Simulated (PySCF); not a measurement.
C4H12Al2Cl2, neutral, multiplicity 1.

```xyz
20

Al     1.6500     0.0000     0.0014
Al    -1.6500     0.0000     0.0014
Cl     0.0000    -1.6460    -0.0088
C      2.4796     0.0000     1.7603
H      3.1191     0.8876     1.8997
H      1.7299     0.0000     2.5673
H      3.1191    -0.8876     1.8997
C      2.5027     0.0000    -1.7464
H      3.1441     0.8876    -1.8773
H      3.1441    -0.8876    -1.8773
H      1.7637     0.0000    -2.5632
Cl     0.0000     1.6460    -0.0088
C     -2.4796     0.0000     1.7603
H     -3.1191     0.8876     1.8997
H     -3.1191    -0.8876     1.8997
H     -1.7299     0.0000     2.5673
C     -2.5027     0.0000    -1.7464
H     -3.1441     0.8876    -1.8773
H     -1.7637     0.0000    -2.5632
H     -3.1441    -0.8876    -1.8773
```
Charge 0, spin multiplicity 1.

Geometry: PBE0-D3(BJ)/def2-SVP. The isomer is the one that the SMILES or the coordinates give; other isomers of the formula were not compared.

Level of theory: PBE/pcSseg-1 (PySCF). Non-relativistic, no solvent.

Computed absolute GIAO shielding of each atom: isotropic value and principal components (ppm):
```json
[
 {"atom": "Al1", "σ(iso)": "363.5", "σ11": "271.9", "σ22": "293.8", "σ33": "524.7", "span": "252.7"},
 {"atom": "Al2", "σ(iso)": "363.5", "σ11": "271.9", "σ22": "293.8", "σ33": "524.7", "span": "252.7"},
 {"atom": "Cl3", "σ(iso)": "872.3", "σ11": "793.9", "σ22": "901.0", "σ33": "921.9", "span": "128.0"},
 {"atom": "C4", "σ(iso)": "186.7", "σ11": "184.4", "σ22": "184.5", "σ33": "191.3", "span": "6.9"},
 {"atom": "H5", "σ(iso)": "31.5", "σ11": "27.4", "σ22": "28.4", "σ33": "38.8", "span": "11.4"},
 {"atom": "H6", "σ(iso)": "31.4", "σ11": "26.5", "σ22": "30.8", "σ33": "37.0", "span": "10.5"},
 {"atom": "H7", "σ(iso)": "31.5", "σ11": "27.4", "σ22": "28.4", "σ33": "38.8", "span": "11.4"},
 {"atom": "C8", "σ(iso)": "186.7", "σ11": "184.3", "σ22": "184.5", "σ33": "191.4", "span": "7.0"},
 {"atom": "H9", "σ(iso)": "31.5", "σ11": "27.4", "σ22": "28.4", "σ33": "38.8", "span": "11.4"},
 {"atom": "H10", "σ(iso)": "31.5", "σ11": "27.4", "σ22": "28.4", "σ33": "38.8", "span": "11.4"},
 {"atom": "H11", "σ(iso)": "31.4", "σ11": "26.5", "σ22": "30.8", "σ33": "37.0", "span": "10.5"},
 {"atom": "Cl12", "σ(iso)": "872.3", "σ11": "793.9", "σ22": "901.0", "σ33": "921.9", "span": "128.0"},
 {"atom": "C13", "σ(iso)": "186.7", "σ11": "184.4", "σ22": "184.5", "σ33": "191.3", "span": "6.9"},
 {"atom": "H14", "σ(iso)": "31.5", "σ11": "27.4", "σ22": "28.4", "σ33": "38.8", "span": "11.4"},
 {"atom": "H15", "σ(iso)": "31.5", "σ11": "27.4", "σ22": "28.4", "σ33": "38.8", "span": "11.4"},
 {"atom": "H16", "σ(iso)": "31.4", "σ11": "26.5", "σ22": "30.8", "σ33": "37.0", "span": "10.5"},
 {"atom": "C17", "σ(iso)": "186.7", "σ11": "184.3", "σ22": "184.5", "σ33": "191.4", "span": "7.0"},
 {"atom": "H18", "σ(iso)": "31.5", "σ11": "27.4", "σ22": "28.4", "σ33": "38.8", "span": "11.4"},
 {"atom": "H19", "σ(iso)": "31.4", "σ11": "26.5", "σ22": "30.8", "σ33": "37.0", "span": "10.5"},
 {"atom": "H20", "σ(iso)": "31.5", "σ11": "27.4", "σ22": "28.4", "σ33": "38.8", "span": "11.4"}
]
```
